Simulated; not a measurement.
```yaml
crystal:
  periodic: [false, false, false]
  atoms:
    - {symbol: F, position_ang: [-0.871804, -2.140763, 0.801094]}
    - {symbol: B, position_ang: [-0.433067, -0.973421, 0.375122]}
    - {symbol: N, position_ang: [0.740208, -0.495002, -0.173607]}
    - {symbol: Si, position_ang: [-0.349502, 0.892477, -0.073105]}
    - {symbol: H, position_ang: [1.655503, -0.821386, -0.445430]}
    - {symbol: H, position_ang: [-0.757136, 1.487644, -1.372564]}
    - {symbol: H, position_ang: [0.077201, 1.982451, 0.842791]}
basis:
  gaussian: {orbitals: STO-3G, fitting: {mean_field: cc-pVTZ-jkfit}}
magnetization: {spin_polarized: true, initial_magnetization: 2}
hamiltonian: {xc: {name: HF}}
correlation: {method: mp2, frozen_orbitals: {F: 0}}
```

```sh
$ dft run in.yaml --threads 2 --pin off --events-out ev --progress --plain --max-ram 4352MiB
```

Q: How does the program answer? (An estimate is asked.)

A: the program gave: The program refused the input.
```
Functional definition: HF
Error: "frozen_orbitals" has no count for B
```
